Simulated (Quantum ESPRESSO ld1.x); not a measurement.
The protactinium ion Pa3+, configuration [Rn] 6f2 (not the ground configuration). Method: scalar-relativistic Kohn-Sham, LDA (Slater exchange, Hedin-Lundqvist correlation), spin-unpolarised, spherical densities, point nucleus; computed with ld1.x of Quantum ESPRESSO 7.5.

Radial electron density D(r) = 4 pi r^2 rho(r):

| r (bohr) | D(r) (e/bohr) |
|---|---|
| 0.001227 | 27.36 |
| 0.00144 | 33.39 |
| 0.00169 | 40.48 |
| 0.001984 | 48.68 |
| 0.002328 | 57.98 |
| 0.002732 | 68.30 |
| 0.003206 | 79.43 |
| 0.003762 | 90.98 |
| 0.004415 | 102.4 |
| 0.00518 | 113.0 |
| 0.006079 | 121.8 |
| 0.007191 | 128.2 |
| 0.008439 | 130.9 |
| 0.009904 | 130.0 |
| 0.01162 | 126.0 |
| 0.01364 | 120.5 |
| 0.016 | 116.0 |
| 0.01878 | 115.6 |
| 0.02204 | 121.9 |
| 0.02587 | 135.2 |
| 0.03035 | 153.1 |
| 0.03562 | 169.8 |
| 0.0418 | 178.1 |
| 0.04905 | 173.9 |
| 0.05756 | 159.6 |
| 0.06755 | 145.0 |
| 0.07927 | 141.4 |
| 0.09303 | 152.4 |
| 0.1092 | 167.5 |
| 0.1281 | 169.1 |
| 0.1503 | 148.8 |
| 0.1764 | 119.4 |
| 0.207 | 103.7 |
| 0.243 | 110.0 |
| 0.2851 | 121.5 |
| 0.3346 | 115.7 |
| 0.3926 | 89.84 |
| 0.4608 | 61.04 |
| 0.5407 | 44.42 |
| 0.6345 | 38.88 |
| 0.7446 | 34.63 |
| 0.8738 | 26.99 |
| 1.025 | 18.71 |
| 1.213 | 12.93 |
| 1.424 | 9.943 |
| 1.671 | 7.496 |
| 1.96 | 4.861 |
| 2.301 | 2.604 |
| 2.7 | 1.282 |
| 3.168 | 0.7904 |
| 3.718 | 0.6697 |
| 4.363 | 0.5719 |
| 5.12 | 0.3976 |
| 6.008 | 0.2069 |
| 7.051 | 0.07643 |
| 8.274 | 0.01903 |
| 9.71 | 0.003021 |
| 11.39 | 0.0002880 |

D(r) has 4 maxima, at r = 0.00878, 0.0428, 0.120, 0.297 bohr, and minima at 0.0176, 0.0762, 0.212 bohr, inside which lie 1.85, 10.88, 30.06 electrons.

The calculation behind this took 0.83 s of wall time on one thread (processor not recorded).
